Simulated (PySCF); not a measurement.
C3H4F2O2. Atoms are numbered in the order given.

```xyz
11

F     -1.3761     0.7274    -0.8375
C     -0.5093     0.3398     0.1118
F     -0.9894     0.8173     1.2751
C     -0.3079    -1.1778     0.1611
O      0.9184    -1.3551    -0.4912
C      1.6495    -0.2169    -0.1831
O      0.7229     0.8517    -0.1556
H     -1.1005    -1.7210    -0.3679
H     -0.2717    -1.4945     1.2206
H      2.3984    -0.0305    -0.9650
H      2.1394    -0.2993     0.8095
```

Geometry: PBE0-D3(BJ)/def2-SVP. Other conformers were not sampled.

These are PBE/def2-TZVP run with PySCF values and carry that method's errors.

Atomic charges (e):

| atom | meta-Löwdin | Löwdin | IAO |
|---|---|---|---|
| F1 | -0.27 | ___ | -0.28 |
| C2 | 0.65 | ___ | 0.68 |
| F3 | -0.27 | ___ | -0.29 |
| C4 | -0.07 | -0.29 | -0.12 |
| O5 | -0.35 | 0.21 | -0.36 |
| C6 | 0.16 | -0.39 | 0.12 |
| O7 | -0.35 | ___ | -0.36 |
| H8 | 0.15 | ___ | 0.18 |
| H9 | 0.11 | ___ | 0.14 |
| H10 | 0.14 | 0.13 | 0.17 |
| H11 | 0.09 | 0.11 | 0.12 |

Q: Some entries are withheld; supply them. (Estimate from the structure and the level; the computed values follow.)

A: 
- F1, Löwdin: 0.21
- C2, Löwdin: -0.71
- F3, Löwdin: 0.20
- O7, Löwdin: 0.27
- H8, Löwdin: 0.14
- H9, Löwdin: 0.13

The positive Löwdin charges on F and O and the negative one on C2 are an artefact of plain Löwdin partitioning in a large polarised basis such as def2-TZVP. The bonds are polarised the other way, as the meta-Löwdin and IAO charges show. The Wiberg orders below use the same Löwdin basis and are likewise inflated for the C–F and C–O single bonds.

Computed Mayer and Wiberg (Löwdin basis) orders of the bonds:
```tsv
bond	Mayer	Wiberg
F1–C2	1.18	1.76
C2–F3	1.17	1.75
C2–C4	1.00	1.12
C4–O5	1.03	1.48
O5–C6	1.08	1.54
C2–O7	1.18	1.58
C6–O7	1.02	1.43
C4–H8	0.94	0.87
C4–H9	0.93	0.86
C6–H10	0.95	0.90
C6–H11	0.94	0.90
```
